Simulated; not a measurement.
Reactions of CH₇FGe₂, SMILES `F[CH2][GeH2][GeH3]`.

Calculated with an electronic-structure code (gas phase, PBE0-D4/def2-TZVP geometries, no zero-point term in ΔE). CBS: MP2 limit from def2 TZ/QZ plus the TZ coupled-cluster correction, frozen cores. This one scheme is used for every species. For Br, Ge outer-core shells are correlated without core-valence functions, which leaves a few kJ/mol of doubt a bond. Scalar relativity is left out up to krypton. Each species was taken in one conformer, which may not be the lowest. Close contacts that the SMILES don't draw, and that count in the energies: Br···B 2.28 Å in `BC(F)Br`.

Task: Order these by ΔE at CCSD(T)/CBS, lowest first. (Estimate.)
A. `F[CH2][GeH2][GeH3]` + HCl → `[Cl][GeH2][GeH3]` + `CF`
B. `F[CH2][GeH2][GeH3]` + NH₃ → `[NH2][GeH2][CH2]F` + GeH₄
C. `F[CH2][GeH2][GeH3]` + HBr → `[GeH3][Br]` + `F[CH2][GeH3]`
D. `F[CH2][GeH2][GeH3]` + CH₄ → `[CH3][GeH2][GeH3]` + `CF`
E. `F[CH2][GeH2][GeH3]` + `BC(F)Br` → `B[CH](F)[GeH3]` + `F[CH2][GeH2][Br]`
F. `F[CH2][GeH2][GeH3]` + `OB(O)[SiH3]` → `OB([SiH3])OCF` + `[GeH3][GeH3]`
G. `F[CH2][GeH2][GeH3]` + `OB(O)O` → `OB(O)[O][GeH3]` + `F[CH2][GeH3]`

Result: A (-23.5 kcal/mol), E (-17.5 kcal/mol), C (-10.6 kcal/mol), D (-2.7 kcal/mol), G (+1.4 kcal/mol), F (+4.4 kcal/mol), B (+7.7 kcal/mol).

Largest T1 diagnostic: 0.014, for `OB(O)[SiH3]`.

Wall times of runs on species here: PBE0-D4/def2-TZVP vibrational analysis (16 runs), 1.5 s to 3.5 min each. They ran on 2 to 4 threads of various AMD EPYC and Arm Neoverse processors (where recorded). Some shared hosts; development build.
